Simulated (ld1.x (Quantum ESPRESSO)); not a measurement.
Configuration tests for neon (Ne) (PAW)

neon, PAW, made with ld1.x (Quantum ESPRESSO) 7.5 (PBE, scalar-relativistic). Core [He], reference 2s2 2p6. Waves: 2s (bound): rcut 0.45, rcutus 0.65 bohr; 2s channel at -0.3 Ry: rcut 0.45, rcutus 0.65 bohr; 2p (bound): rcut 0.60, rcutus 0.80 bohr; 2p channel at -0.6 Ry: rcut 0.60, rcutus 0.80 bohr; 3d channel at 0.45 Ry: rcut 0.60, rcutus 0.65 bohr; 3d channel at 1.55 Ry: rcut 0.60, rcutus 0.65 bohr. Local part: all-electron potential smoothed inside 0.55 bohr (lloc = -1). Core correction: a·sin(br)/r model core, default radius (ld1.x builds one for every PAW set, though the input has nlcc=.false.). Augmentation charge: PSQ, inside the norm-conserving radii.

Energies are relative to the spin-unpolarised reference configuration 2s2 2p6; without spin polarisation the order of configurations can differ from experiment. Not all tests gave a result: test run stopped at test 4 of 6 (negative rho). The frozen-core shift is the all-electron ΔE with the core orbitals held at their reference shape minus the fully relaxed ΔE.

| valence configuration | charge | ΔE all-electron (eV) | error AE − PS (meV) | frozen-core shift (meV) |
| --- | --- | --- | --- | --- |
| 2s2 2p5 | +1 | 22.475 | +2.0 | 0.0 |
| 2s2 2p4 | +2 | 65.744 | +11 | +0.6 |
| 2s2 2p3 | +3 | 133.174 | +17 | +3.0 |

Levels in the configuration 2s2 2p5:

| level | all-electron (eV) | pseudo (eV) |
| --- | --- | --- |
| 2s | -55.650 | -55.650 |
| 2p | -32.276 | -32.267 |

The ghost test of this file was not conclusive.

Cost: the run behind this needed 2.1 s (wall time) on one thread (processor not recorded).
